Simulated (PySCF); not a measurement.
PySCF input (M06-2X/def2-TZVPD):

```python
from pyscf import gto, scf, dft

mol = gto.M(
    atom='''
    C    -1.97382677    0.22696237    0.26162228
    C    -1.61087986   -1.08532423    0.28718664
    O    -0.32541753   -1.29716267    0.12051672
    C     0.24870522   -0.03160963   -0.03279016
    C    -0.74043031    0.91008666    0.05030731
    C     1.68065229    0.02305711   -0.23530564
    O     2.29298358    1.05845570   -0.38058643
    H    -2.95910483    0.64047378    0.37480889
    H    -0.58844774    1.97354823   -0.03251414
    H     2.18170079   -0.96339996   -0.24785964
    ''',
    basis='def2-tzvpd',
    charge=0,
    spin=1,
    verbose=4,
)

mf = dft.UKS(mol, xc='m062x').density_fit(auxbasis='def2-universal-jkfit')
mf.grids.level = 4
mf.conv_tol = 1e-9
mf.max_cycle = 100
mf.max_memory = 1500
mf.kernel()
if not mf.converged:
    mf = mf.newton()
    mf.kernel(mf.make_rdm1())
for _ in range(2):
    mo, _, stable, _ = mf.stability(return_status=True)
    if stable:
        break
    mf.kernel(mf.make_rdm1(mo, mf.mo_occ))
mf.analyze()
```

Output:

```
PySCF version 2.14.0

[INPUT] verbose = 4
[INPUT] num. atoms = 10
[INPUT] num. electrons = 49
[INPUT] charge = 0
[INPUT] spin (= nelec alpha-beta = 2S) = 1
[INPUT] symmetry False subgroup None
[INPUT] Mole.unit = angstrom
[INPUT] Symbol           X                Y                Z      unit          X                Y                Z       unit  Magmom
[INPUT]  1 C     -1.973826770000   0.226962370000   0.261622280000 AA   -3.729992012635   0.428896719882   0.494394457284 Bohr   0.0
[INPUT]  2 C     -1.610879860000  -1.085324230000   0.287186640000 AA   -3.044121754978  -2.050965551054   0.542704096234 Bohr   0.0
[INPUT]  3 O     -0.325417530000  -1.297162670000   0.120516720000 AA   -0.614950007832  -2.451282185310   0.227743594231 Bohr   0.0
[INPUT]  4 C      0.248705220000  -0.031609630000  -0.032790160000 AA    0.469984751550  -0.059733543599  -0.061964421981 Bohr   0.0
[INPUT]  5 C     -0.740430310000   0.910086660000   0.050307310000 AA   -1.399210500227   1.719814537020   0.095067037964 Bohr   0.0
[INPUT]  6 C      1.680652290000   0.023057110000  -0.235305640000 AA    3.175972538723   0.043571623124  -0.444663215166 Bohr   0.0
[INPUT]  7 O      2.292983580000   1.058455700000  -0.380586430000 AA    4.333110974325   2.000191387985  -0.719204119426 Bohr   0.0
[INPUT]  8 H     -2.959104830000   0.640473780000   0.374808890000 AA   -5.591897702578   1.210320034165   0.708286151152 Bohr   0.0
[INPUT]  9 H     -0.588447740000   1.973548230000  -0.032514140000 AA   -1.112005067219   3.729465648320  -0.061442819776 Bohr   0.0
[INPUT] 10 H      2.181700790000  -0.963399960000  -0.247859640000 AA    4.122816978847  -1.820562072817  -0.468386836933 Bohr   0.0

nuclear repulsion = 260.952935299073
number of shells = 108
number of NR pGTOs = 403
number of NR cGTOs = 292
basis = def2-tzvpd
ecp = {}

******** <class 'pyscf.df.df_jk.DFUKS'> ********
method = DFUKS
initial guess = minao
damping factor = 0
level_shift factor = 0
DIIS = <class 'pyscf.scf.diis.CDIIS'>
diis_start_cycle = 1
diis_space = 8
diis_damp = 0
SCF conv_tol = 1e-09
SCF conv_tol_grad = None
SCF max_cycles = 100
direct_scf = False
number electrons alpha = 25  beta = 24
XC library pyscf.dft.libxc version 7.1.2
    S. Lehtola, C. Steigemann, M. J. T. Oliveira, and M. A. L. Marques,  SoftwareX 7, 1–5 (2018)
XC functionals = m062x
    Y. Zhao and D. G. Truhlar,  Theor. Chem. Acc. 120, 215 (2008)
    Y. Zhao and D. G. Truhlar,  Theor. Chem. Acc. 120, 215 (2008)
radial grids:
    Treutler-Ahlrichs [JCP 102, 346 (1995); DOI:10.1063/1.469408] (M4) radial grids

becke partition: Becke, JCP 88, 2547 (1988); DOI:10.1063/1.454033
pruning grids: <function nwchem_prune>
grids dens level: 4
symmetrized grids: False
atomic radii adjust function: <function treutler_atomic_radii_adjust>
small_rho_cutoff = 0
Set gradient conv threshold to 3.16228e-05
tot grids = 246688
******** <class 'pyscf.df.df.DF'> ********
auxbasis = def2-universal-jkfit
[...]
  beta  nocc = 24  HOMO = -0.306956568947175  LUMO = -0.0990900727726576
  HOMO = -0.306956568947  LUMO = -0.0990900727727  gap/eV = 5.65634
Extra cycle  E= -342.651005070832  delta_E= -1.51e-11  |g|= 8.98e-06  |ddm|= 2.75e-05
converged SCF energy = -342.651005070832  <S^2> = 0.7659314  2S+1 = 2.0158685
uhf_internal: lowest eigs of H = [0.1242078  0.17145912 0.23747788]
<class 'pyscf.df.df_jk.DFUKS'> wavefunction is stable in the internal stability analysis
**** SCF Summaries ****
Total Energy =                        -342.651005070832014
Nuclear Repulsion Energy =             260.952935299073090
One-electron Energy =                 -981.549849741120511
Two-electron Energy =                  377.945909371215407
Two-electron Coulomb Energy =          423.185677698523421
DFT Exchange-Correlation Energy =      -45.239768327307985
HOMO-LUMO gap [eV] =                     5.656335468029651
**** MO energy ****
                             alpha | beta                alpha | beta
MO #1   energy= -19.7366602847017  | -19.7356415315044  occ= 1 | 1
MO #2   energy= -19.6343197345728  | -19.6345544929836  occ= 1 | 1
MO #3   energy= -10.6584308133924  | -10.6462107303084  occ= 1 | 1
MO #4   energy= -10.6436190486378  | -10.6435218066637  occ= 1 | 1
MO #5   energy= -10.6193841300401  | -10.6191862310424  occ= 1 | 1
MO #6   energy= -10.5816027101836  | -10.5809491407069  occ= 1 | 1
MO #7   energy= -10.574537953143   | -10.5738656762311  occ= 1 | 1
MO #8   energy= -1.28487803005953  | -1.27794770751974  occ= 1 | 1
MO #9   energy= -1.17937684795644  | -1.17984680213904  occ= 1 | 1
MO #10  energy= -0.943332122984497 | -0.937171219036586 occ= 1 | 1
MO #11  energy= -0.892020319324558 | -0.877999521708261 occ= 1 | 1
MO #12  energy= -0.750850627752026 | -0.742014583091159 occ= 1 | 1
MO #13  energy= -0.70766631802401  | -0.691876113116226 occ= 1 | 1
MO #14  energy= -0.673479985053888 | -0.66810373367295  occ= 1 | 1
MO #15  energy= -0.616421727662527 | -0.609900703658017 occ= 1 | 1
MO #16  energy= -0.582838826185903 | -0.576779049152961 occ= 1 | 1
MO #17  energy= -0.544262551549025 | -0.535105888810325 occ= 1 | 1
MO #18  energy= -0.522357670186284 | -0.512919826092685 occ= 1 | 1
MO #19  energy= -0.511437584868473 | -0.506813843145557 occ= 1 | 1
MO #20  energy= -0.501776955568643 | -0.49747388644705  occ= 1 | 1
MO #21  energy= -0.477573600012832 | -0.478977079406862 occ= 1 | 1
MO #22  energy= -0.383578006251749 | -0.379002774922924 occ= 1 | 1
MO #23  energy= -0.378988905943082 | -0.351150247367002 occ= 1 | 1
MO #24  energy= -0.348261004001028 | -0.306956568947175 occ= 1 | 1
MO #25  energy= -0.32003798947564  | -0.0990900727726576 occ= 1 | 0
MO #26  energy= -0.0441443069486596 | -0.039735704627347 occ= 0 | 0
MO #27  energy= 0.01237138680476   | 0.0150972812235887 occ= 0 | 0
MO #28  energy= 0.0279781641256303 | 0.0285470236804491 occ= 0 | 0
MO #29  energy= 0.0351840904809223 | 0.0420054595933145 occ= 0 | 0
MO #30  energy= 0.0424189208230984 | 0.0527213466965013 occ= 0 | 0
MO #31  energy= 0.0531903417724638 | 0.0570717262566001 occ= 0 | 0
MO #32  energy= 0.056318656146161  | 0.0577933407468452 occ= 0 | 0
MO #33  energy= 0.0643025230966833 | 0.0662612832208312 occ= 0 | 0
MO #34  energy= 0.0689640968587466 | 0.0704718753796631 occ= 0 | 0
MO #35  energy= 0.092767486723645  | 0.0924793528796594 occ= 0 | 0
MO #36  energy= 0.093175676592515  | 0.0960301033894646 occ= 0 | 0
MO #37  energy= 0.107163749791943  | 0.108004117827129  occ= 0 | 0
MO #38  energy= 0.113341975041087  | 0.114697594717907  occ= 0 | 0
MO #39  energy= 0.127113125441255  | 0.12430433943002   occ= 0 | 0
MO #40  energy= 0.144728476585815  | 0.14404723385012   occ= 0 | 0
MO #41  energy= 0.145662340475779  | 0.146785772817912  occ= 0 | 0
MO #42  energy= 0.161365445690229  | 0.159479939186906  occ= 0 | 0
MO #43  energy= 0.167958991795252  | 0.168870340556106  occ= 0 | 0
MO #44  energy= 0.185140390141752  | 0.184210389880334  occ= 0 | 0
MO #45  energy= 0.188786788144901  | 0.187588058899764  occ= 0 | 0
MO #46  energy= 0.196914882340917  | 0.190048923967005  occ= 0 | 0
MO #47  energy= 0.207605653052235  | 0.204496163024354  occ= 0 | 0
MO #48  energy= 0.220343063357287  | 0.207965266406001  occ= 0 | 0
MO #49  energy= 0.222361490283114  | 0.221633445739604  occ= 0 | 0
MO #50  energy= 0.228820412663537  | 0.228995794783056  occ= 0 | 0
MO #51  energy= 0.238195314263779  | 0.23192317856332   occ= 0 | 0
MO #52  energy= 0.250302577874254  | 0.248283398061961  occ= 0 | 0
MO #53  energy= 0.258224968669449  | 0.251480094841586  occ= 0 | 0
MO #54  energy= 0.258843788252107  | 0.251590423480748  occ= 0 | 0
MO #55  energy= 0.272640708638812  | 0.267192337358489  occ= 0 | 0
MO #56  energy= 0.276865860112382  | 0.270087263520721  occ= 0 | 0
MO #57  energy= 0.285330862134167  | 0.280639682846019  occ= 0 | 0
MO #58  energy= 0.290241344769578  | 0.285951689632343  occ= 0 | 0
MO #59  energy= 0.302321034122748  | 0.292431599980805  occ= 0 | 0
MO #60  energy= 0.305005495752351  | 0.296804246968305  occ= 0 | 0
MO #61  energy= 0.306083466779826  | 0.304388746209714  occ= 0 | 0
MO #62  energy= 0.325412458864615  | 0.324744983240107  occ= 0 | 0
MO #63  energy= 0.328201705495281  | 0.327634896665596  occ= 0 | 0
MO #64  energy= 0.333077386764282  | 0.331239359344621  occ= 0 | 0
MO #65  energy= 0.335536445749052  | 0.332760191821105  occ= 0 | 0
MO #66  energy= 0.345953002087789  | 0.345811967778672  occ= 0 | 0
MO #67  energy= 0.35600581380974   | 0.351743457680596  occ= 0 | 0
MO #68  energy= 0.368050941147295  | 0.368465585021391  occ= 0 | 0
MO #69  energy= 0.375466826426921  | 0.368633745149559  occ= 0 | 0
MO #70  energy= 0.383816630575344  | 0.383239501311948  occ= 0 | 0
MO #71  energy= 0.386572060785752  | 0.385046199901891  occ= 0 | 0
MO #72  energy= 0.390293338819533  | 0.392095622748157  occ= 0 | 0
MO #73  energy= 0.397335114513089  | 0.392157310342524  occ= 0 | 0
MO #74  energy= 0.407135788893627  | 0.394647340617705  occ= 0 | 0
MO #75  energy= 0.423375338025864  | 0.412789807042399  occ= 0 | 0
MO #76  energy= 0.430103560080615  | 0.424167921413277  occ= 0 | 0
MO #77  energy= 0.434112182643226  | 0.431702492641664  occ= 0 | 0
MO #78  energy= 0.435060907232557  | 0.434455669420527  occ= 0 | 0
MO #79  energy= 0.455693016955279  | 0.450781405102022  occ= 0 | 0
MO #80  energy= 0.460371203220116  | 0.454366229347659  occ= 0 | 0
MO #81  energy= 0.471255842760668  | 0.463722581820156  occ= 0 | 0
MO #82  energy= 0.476284454740256  | 0.483362238773513  occ= 0 | 0
MO #83  energy= 0.508161521909766  | 0.502183406150364  occ= 0 | 0
MO #84  energy= 0.509831789554182  | 0.507141409009688  occ= 0 | 0
MO #85  energy= 0.51091090948929   | 0.508742246936261  occ= 0 | 0
MO #86  energy= 0.52294861185983   | 0.523212336800468  occ= 0 | 0
MO #87  energy= 0.527954373899481  | 0.53026782432249   occ= 0 | 0
MO #88  energy= 0.538710479884871  | 0.536133115189624  occ= 0 | 0
MO #89  energy= 0.545874909826547  | 0.547401906826779  occ= 0 | 0
MO #90  energy= 0.557012960993559  | 0.557751813248649  occ= 0 | 0
MO #91  energy= 0.564515399912293  | 0.564684556081899  occ= 0 | 0
MO #92  energy= 0.585408944897497  | 0.585970270707785  occ= 0 | 0
MO #93  energy= 0.59682099814509   | 0.598154224811009  occ= 0 | 0
MO #94  energy= 0.608822395456707  | 0.602151694071927  occ= 0 | 0
MO #95  energy= 0.618731127173977  | 0.618743770589979  occ= 0 | 0
MO #96  energy= 0.623745565628471  | 0.620018456227691  occ= 0 | 0
MO #97  energy= 0.629603695923505  | 0.629075367813542  occ= 0 | 0
MO #98  energy= 0.631886917499028  | 0.629375338508821  occ= 0 | 0
MO #99  energy= 0.643456477000649  | 0.644854959884423  occ= 0 | 0
MO #100 energy= 0.6482807781813    | 0.647527311873886  occ= 0 | 0
MO #101 energy= 0.664781083617506  | 0.663781225387308  occ= 0 | 0
MO #102 energy= 0.669112952501822  | 0.667783084873525  occ= 0 | 0
MO #103 energy= 0.690769516649157  | 0.689396779184723  occ= 0 | 0
MO #104 energy= 0.701252497161415  | 0.701149826509595  occ= 0 | 0
```
